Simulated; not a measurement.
Geometry optimisation, DFT LDA, scalar-relativistic, plane waves, PAW.

The input (input.yaml):

```yaml
crystal:
  lattice:
    - [7.67918, 0.0, 0.0]
    - [3.83959, 6.650365, 0.0]
    - [0.0, 0.0, 19.578765]
  atoms:
    - { symbol: H, position: [0.1666667, 0.1666667, 0.0510757] }
    - { symbol: H, position: [0.6666667, 0.1666667, 0.0510757] }
    - { symbol: H, position: [0.1666667, 0.6666667, 0.0510757] }
    - { symbol: H, position: [0.6666667, 0.6666667, 0.0510757] }
    - { symbol: Si, position: [0.1666667, 0.1666667, 0.1276894] }
    - { symbol: Si, position: [0.6666667, 0.1666667, 0.1276894] }
    - { symbol: Si, position: [0.1666667, 0.6666667, 0.1276894] }
    - { symbol: Si, position: [0.6666667, 0.6666667, 0.1276894] }
    - { symbol: Si, position: [-0.1666667, 0.3333333, 0.1677201] }
    - { symbol: Si, position: [0.3333333, 0.3333333, 0.1677201] }
    - { symbol: Si, position: [-0.1666667, 0.8333333, 0.1677201] }
    - { symbol: Si, position: [0.3333333, 0.8333333, 0.1677201] }
    - { symbol: Si, position: [-0.1666667, 0.3333333, 0.2878124] }
    - { symbol: Si, position: [0.3333333, 0.3333333, 0.2878124] }
    - { symbol: Si, position: [-0.1666667, 0.8333333, 0.2878124] }
    - { symbol: Si, position: [0.3333333, 0.8333333, 0.2878124] }
    - { symbol: Si, position: [0.0, 0.0, 0.3278432] }
    - { symbol: Si, position: [0.5, 0.0, 0.3278432] }
    - { symbol: Si, position: [0.0, 0.5, 0.3278432] }
    - { symbol: Si, position: [0.5, 0.5, 0.3278432] }
    - { symbol: Cl, position: [0.5, 0.0, 0.4381668] }
    - { symbol: Cl, position: [0.0, 0.5, 0.4381668] }
    - { symbol: Cl, position: [0.5, 0.5, 0.4381668] }
basis:
  ecutwfc: 420.0
kpoints:
  mp_grid: { grid: [2, 2, 1] }
hamiltonian:
  xc: lda
  pseudopotentials: { kind: paw, paw: { folder: soft_1 } }
scf:
  occupations: { method: fermi_dirac, width: 0.02 }
  lower_state_search: "off"
relax:
  f_tol: 0.08
  max_steps: 25
  adjacent_minimum: "off"
  constraints: [{ sites: [0, 1, 2, 3, 4, 5, 6, 7] }]
```

Command:

```bash
$ dft run input.yaml --threads 1 --pin off --max-ram 3072MiB --backend cpu --events-out ev --progress --plain --runs-dir out
```

**Question.** Where does it end, and by what steps?

**Answer.** The run converged. The threshold is loose, so the end isn't yet a minimum. Limits of this set-up: thin slab, slab without dipole correction, odd electron count without spin, PAW files made for another functional. After 3 steps the energy has fallen by 0.341 eV; Cl21 moved furthest, 0.20 Å.

```
step  energy less start (eV)  largest force component (eV/Å)  accepted
   0                  0.0000                           1.446       yes
   1                 -0.3112                           0.510       yes
   2                 -0.3368                           0.116       yes
   3                 -0.3411                           0.077       yes
```

```xyz
23
Lattice="7.6792 0.0000 0.0000 3.8396 6.6504 0.0000 0.0000 0.0000 19.5788" Properties=species:S:1:pos:R:3
H 1.920 1.108 1.000
H 5.759 1.108 1.000
H 3.840 4.434 1.000
H 7.679 4.434 1.000
Si 1.920 1.108 2.500
Si 5.759 1.108 2.500
Si 3.840 4.434 2.500
Si 7.679 4.434 2.500
Si 0.000 2.217 3.237
Si 3.840 2.217 3.234
Si 1.920 5.542 3.237
Si 5.759 5.542 3.237
Si 0.000 2.217 5.577
Si 3.840 2.217 5.570
Si 1.920 5.542 5.577
Si 5.759 5.542 5.577
Si 0.000 0.000 6.237
Si 3.840 0.001 6.318
Si 1.921 3.325 6.318
Si 5.758 3.325 6.318
Cl 3.840 0.006 8.378
Cl 1.925 3.322 8.378
Cl 5.754 3.322 8.378
```

The run took 38 s on 1 thread of Arm Neoverse V1, on a shared host, peak memory 0.84 GiB.
